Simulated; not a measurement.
Reactions of C2H7AlSn, SMILES `C=[C]([AlH2])[SnH3]`.

Computed with an electronic-structure code on PBE0-D4/def2-TZVP structures; ΔE is electronic, products minus reactants. CCSD(T)/CBS adds triple-zeta CCSD(T) − MP2 to the extrapolated MP2 energy (def2 sets, frozen cores). This one scheme is used for every species, atoms too. Double bonds are as drawn, so ΔE can hold a change between cis and trans. Open shells (•) are unrestricted, without spin–orbit coupling. Spin–orbit coupling would lower the free atoms: a little for Al, C; strongly for Sn. Elements past krypton have def2 core potentials. For Sn outer-core shells are correlated without core-valence functions, so the limit isn't a true one: a few kJ/mol of doubt a bond, and 10 to 20 or more in all where bonds break to atoms. Each species was taken in one conformer, which may not be the lowest. Close contacts that the SMILES don't draw, and that count in the energies: S···Al 2.50 Å in `[AlH2][O]CS[SiH3]`.

**Question.** Order these by ΔE at CCSD(T)/CBS, lowest first. (An estimate is asked.)
A. `C=[C]([AlH2])[SnH3]` + `F/C=C\S` → `F/C=C/[S][AlH2]` + `C=[CH][SnH3]`
B. `C=[C]([AlH2])[SnH3]` → `[AlH2]/[CH]=[CH]/[SnH3]`
C. `C=[C]([AlH2])[SnH3]` + `N[SiH2]CF` → `FC[SiH2][SnH3]` + `C=[C](N)[AlH2]`
D. `C=[C]([AlH2])[SnH3]` + `OCS[SiH3]` → `[AlH2][O]CS[SiH3]` + `C=[CH][SnH3]`
E. `C=[C]([AlH2])[SnH3]` + `N[SiH](O)S` → `N[SiH](O)[SnH3]` + `C=[C]([AlH2])S`
F. `C=[C]([AlH2])[SnH3]` → Al• + 2 C• + 7 H• + Sn•
G. `C=[C]([AlH2])[SnH3]` + CH₃NH₂ → `C[NH][SnH3]` + `C=[CH][AlH2]`
H. `C=[C]([AlH2])[SnH3]` + H₂O → `[OH][SnH3]` + `C=[CH][AlH2]`

**Answer.** D (-1.51 eV), A (-0.93 eV), H (-0.22 eV), G (+0.02 eV), B (+0.11 eV), C (+0.61 eV), E (+0.77 eV), F (+35.28 eV).

Largest T1 diagnostic: 0.018, for Al•.

Wall-clock times of runs on species here (3 to 12 atoms): PBE0-D4/def2-TZVP relaxation (18 runs), 0.8 to 59 s each; PBE0-D4/def2-TZVP vibrational analysis (12 runs), 0.8 s to 3 min each. They ran on 2 to 4 threads of various Arm Neoverse and Intel Xeon processors (where recorded). Some hosts were shared, so the times are rough. The program was a development build.
